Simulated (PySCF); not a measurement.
# Correlation energy of At⁺ (astatine, charge +1)

[Xe] 4f14 5d10 6s1 6p4 6d1, one real determinant (an excited configuration). All numbers are calculated (PySCF 2.14, a scalar-relativistic core potential, in aug-cc-pwCVDZ-PP with ECP60MDF). Frozen: 5s2 5p6 5d10; 6 electrons correlated.

```csv
level,correlation energy (mhartree)
CCSD,-101.25
(T),-10.96
CCSD(T),-112.21
```

Diagnostics: T1 = 0.015, D1 = 0.0363, largest double amplitude 0.391.

**Question.** Is a single reference adequate?

**Answer.** Not fully. The real determinant used has ⟨L²⟩ near 8 against 12 for a pure F term, so it mixes terms. Spin-orbit coupling is strong in this species (close to jj coupling), so the high-spin LS determinant is a model state, not a physical level. The outer electron is Rydberg-like, and this basis confines it to a smaller radius and binds it less than a complete one would. A double-excitation amplitude exceeds 0.15, a sign of near-degeneracy.

The reference is one real determinant that mixes LS terms of this configuration.

Spin-orbit coupling is strong in this species, so the high-spin LS determinant is a model state.
